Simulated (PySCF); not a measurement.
Working out the ionisation energy of Sn

Sn [Kr] 4d10 5s2 5p2 (3P) → Sn⁺ [Kr] 4d10 5s2 5p1 (2P). Computed with PySCF 2.14 in x2c-TZVPPall (8s6p4d2f, 60 functions), with the spin-free X2C one-electron Hamiltonian (Gaussian nucleus). Frozen: [Ar] 3d10. Energies in hartree (1 hartree = 27.21139 eV):

```json
{"part": "UHF", "Sn (lower)": "-6173.748534", "Sn⁺ (upper)": "-6173.496468"}
{"part": "CCSD correlation", "Sn (lower)": "-0.366052", "Sn⁺ (upper)": "-0.352505"}
{"part": "(T)", "Sn (lower)": "-0.008623", "Sn⁺ (upper)": "-0.007747"}
```

Question: What does Hartree-Fock give?

Answer: (-6173.496468) − (-6173.748534) = 0.252066 hartree = 6.859 eV.

Question: What do CCSD and CCSD(T) give?

Answer: The CCSD correlation energies differ by 0.013547 hartree = 0.369 eV and the triples by 0.000876 hartree = 0.024 eV, so CCSD gives 7.228 eV and CCSD(T) 7.252 eV.

Measured between the centres of the two terms (NIST): 7.389 eV, so CCSD(T) (valence and next inner shell) is off by -0.137 eV.

What remains against the reference includes basis incompleteness, the frozen core and higher excitations.
